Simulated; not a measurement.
Lv, configuration [Rn] 5f14 6d10 7s2 7p3 7d1 (a chosen configuration; the ground configuration is not known). Method: scalar-relativistic Kohn-Sham, LDA (Slater exchange, Perdew-Zunger correlation), spin-polarised, spherical densities, point nucleus; open shells are filled with parallel spins first (spin-orbit coupling, left out, can overturn this in heavy ions); computed with a radial shooting solver on a logarithmic mesh with Libxc functionals.

Local quantities along the radius. ELF = 1/(1 + alpha^2) is the electron localisation function; alpha = (tau - tau_W)/tau_unif compares the Pauli kinetic energy density with that of the uniform gas (summed over spins). tau is taken from the large components.

```
   r/bohr * ELF (the largest magnitude, 1, reaches the edge; | marks zero)
0.0005208 |                                                      *
0.0007464 |                                                      *
 0.001078 |                                                      *
 0.001546 |                                                      *
 0.002233 |                                                      *
 0.003201 |                                                      *
 0.004588 |                                                    *
  0.00663 |                                            *
 0.009502 |                        *
  0.01373 |                  *
  0.01968 |                                *
  0.02843 |                                         *
  0.04075 |                            *
  0.05888 |                    *
   0.0844 |                                     *
   0.1219 |                       *
   0.1748 |                            *
   0.2525 |                                  *
    0.362 |                *
   0.5188 |                                   *
   0.7496 |                       *
    1.074 |                             *
    1.552 |                           *
    2.225 |                          *
    3.215 |                             *
    4.608 |       *
    6.658 |  *
    9.543 | *
    13.79 |*
    19.76 *
```

On this mesh the ELF has minima near r = 0.014, 0.049, 0.15, 0.36, 0.75, 1.9 bohr, which separate the shells, and maxima near 0.028 (0.76), 0.084 (0.69), 0.21 (0.69), 0.52 (0.65), 1.3 (0.56), 2.7 (0.55).

Self-consistent cycle (total energy in hartree, residual of the potential): 1: -51885.37536, 2e+01; 2: -51887.30673, 1e+01; 3: -51882.07310, 2e+00; 4: -51880.86332, 2e-01; 5: -51880.82426, 2e-02; 6: -51880.83175, 2e-03; 7: -51880.83221, 2e-04; 8: -51880.83231, 2e-04; 9: -51880.83230, 6e-06; 10: -51880.83230, 3e-05; 11: -51880.83230, 9e-07; 12: -51880.83230, 6e-07; 13: -51880.83230, 6e-08; 14: -51880.83230, 6e-09.

Cost: the calculation behind this needed 0.59 s (wall time) on one thread (processor not recorded).
